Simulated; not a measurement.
A geometry optimisation was started from the structure below. Ge2Cl4, start arrangement: direct bond, ends staggered.

```xyz
6

Ge     0.0000     0.0000    -1.2000
Ge     0.0000     0.0000     1.2000
Cl     1.9226     0.0000    -2.3100
Cl    -1.9226     0.0000    -2.3100
Cl     0.0000     1.9226     2.3100
Cl     0.0000    -1.9226     2.3100
```
Charge 0, spin multiplicity 1.

Level of theory: B3LYP (VWN5)-D3(BJ)/def2-TZVP, restricted.

After 12 energy evaluations the energy has fallen by 223.2 kJ/mol and it ends as separated Cl2Ge + Cl2Ge (closest contact Ge1···Ge2 4.3 Å). Against the start: No longer counted as bonds: Ge1–Ge2 (2.40 → 4.28 Å). The end point (D2d): not converged to a minimum (a soft mode at 19i cm⁻¹ is left).

Final geometry:
```xyz
6

Ge     0.0000     0.0000    -2.1400
Ge     0.0000     0.0000     2.1400
Cl     1.6971     0.0000    -3.5436
Cl    -1.6971     0.0000    -3.5436
Cl     0.0000     1.6971     3.5436
Cl     0.0000    -1.6971     3.5436
```

Another start of this set ends 70.9 kJ/mol lower at this level ([Cl][Ge]1<-[Cl][Ge]([Cl])<-[Cl]1; C2v). Distances between the pieces and their soft modes are only loosely converged. Bonds are judged by distance (1.2 times the sum of covalent radii, 1.32 for bridging hydrogen, 1.5 where pieces are held stiffly; atoms across a flat four-ring of two O, N, S or halogen bridges, and doubly bridged s-block atoms, are not joined).
